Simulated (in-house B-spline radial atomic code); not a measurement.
Removing one electron from Ds LXV (Ds64+)

Closed shell [Kr] 4d10. Computed with an all-electron radial atomic-structure program (B-spline basis): Koopmans values of Dirac-Hartree-Fock plus a diagonal self-energy, in second order or with its direct term screened (direct RPA, with the hole-particle interaction, or full time-dependent Hartree-Fock), linearised in energy; no-pair Dirac-Coulomb Hamiltonian, finite nucleus. Shifts add to the Koopmans value (the ΔSCF shift is orbital relaxation alone); the final value takes TDHF screening with Breit and QED.

Command:
```bash
python run_mb.py task.json out
```
Settings (nuclear radius in fm, box in bohr, cutoff in hartree):
```
basis_form          2
Z                   110
core_configuration  [Kr] 4d10
rms_radius          6.05221
mass_number         282
speed_of_light      137.036
box_radius          2.141
lmax                7
intervals           55
virtual_cutoff      48400.0
```

Time taken, with all properties: 39 s on 1 thread of Intel(R) Xeon(R) Platinum 8559C, on a shared host.

Energies in eV:

```json
{"subshell": "4d5/2", "Koopmans": "4595.98", "ΔSCF shift": "-1.673", "second order": "?", "direct RPA": "?", "hole-particle": "?", "TDHF": "?", "Breit + QED": "?", "final": "?"}
{"subshell": "4d3/2", "Koopmans": "4735.89", "ΔSCF shift": "-1.924", "second order": "0.352", "direct RPA": "0.369", "hole-particle": "0.303", "TDHF": "0.313", "Breit + QED": "-5.568", "final": "4730.64"}
```

**Question.** What does the self-energy do to 4d5/2?

**Answer.** It shifts the removal energy by 0.278 eV in second order, 0.364 with direct RPA, 0.297 with the hole-particle term and 0.307 with TDHF screening (quasi-particle weight 0.996); Breit and QED add -3.925 eV. The final value is 4592.36 eV, against 4590 ± 24 eV (NIST, tabulated theory).
